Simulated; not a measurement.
Trial structure: [GaHF3]−, start shape: square pyramidal with the centre at the apex.

```xyz
5

Ga     0.0478     0.0000     0.5917
H      1.4546     0.0000    -0.0643
F      0.0478     1.6458    -0.1758
F     -1.5980     0.0000    -0.1758
F      0.0478    -1.6458    -0.1758
```
Charge -1, spin multiplicity 1.

Question: Does this structure survive relaxation with PBE0/def2-TZVPD, restricted as run, and what comes out?

Answer: After 11 energy evaluations the energy has fallen by 87.4 kcal/mol and the intended bonds are there, in a shape that is tetrahedral. The end point (C3v): minimum.

Final distances Ga1–H2 1.583 Å, Ga1–F3 1.809 Å, Ga1–F4 1.809 Å, Ga1–F5 1.809 Å; angles at Ga1 106, 106, 106, 112, 112, 112°.

Bonds are judged by distance (1.2 times the sum of covalent radii, 1.32 for bridging hydrogen, 1.5 where pieces are held stiffly; atoms across a flat four-ring of two O, N, S or halogen bridges, and doubly bridged s-block atoms, are not joined).
